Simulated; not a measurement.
Born–Oppenheimer molecular dynamics of BrClH$_{4}$Si (7 atoms, charge 0, multiplicity 1). It starts at the highest image of a converged band. Of that band: Neighbouring images differ by up to 1.8 eV, so the band resolves the path poorly. A vibrational analysis at the climbing image gives one clearly imaginary mode, 850i cm⁻¹: a first-order saddle point.

These are results of an electronic-structure code, RKS PBE-D4/def2-SVP, not measurements.

```
ensemble                      : NVE (velocity Verlet)
time step                     : 0.5 fs
steps asked                   : 200
starting velocities drawn for : 300 K
seed                          : 3473
```

First frame:

```xyz
7
Properties=species:S:1:pos:R:3
Si 0.259 0.128 -0.036
H -0.428 0.116 1.539
Cl 2.098 -0.261 -0.931
H -0.616 1.124 -0.716
H -0.327 -1.258 -0.091
Br 1.388 2.121 1.398
H 0.146 0.875 1.708
```

**Question.** How far do the bonds stretch over the last three quarters of this one trajectory? (Pairs bonded in most of those frames.)

**Answer.** 
| bond | mean (Å) | spread (Å) | shortest | longest |
| --- | --- | --- | --- | --- |
| Si1–H2 | 1.505 | 0.036 | 1.45 | 1.56 |
| Si1–Cl3 | 2.114 | 0.051 | 2.03 | 2.18 |
| Si1–H4 | 1.499 | 0.005 | 1.49 | 1.51 |
| Si1–H5 | 1.511 | 0.025 | 1.47 | 1.55 |
| Br6–H7 | 1.449 | 0.025 | 1.41 | 1.49 |

Mean temperature of the second half: 2114 K. The conserved energy stayed within 0.055 meV per atom of its start (net change 0.018 meV per atom), so the integration is sound. The kinetic energy rose, since the run started high on the potential surface and went downhill. It ends in pieces (BrH + ClH3Si), so much of that is their flight and rotation, not heat. A run of 0.1 ps of so small a system gives no equilibrium averages. The orbitals stay closed-shell, which can raise the energy where a bond breaks towards radicals; this wasn't checked here.

Run time: 2.7 min on 2 threads of Intel(R) Xeon(R) Platinum 8488C (Sapphire Rapids), on a shared host, peak memory 0.14 GiB.
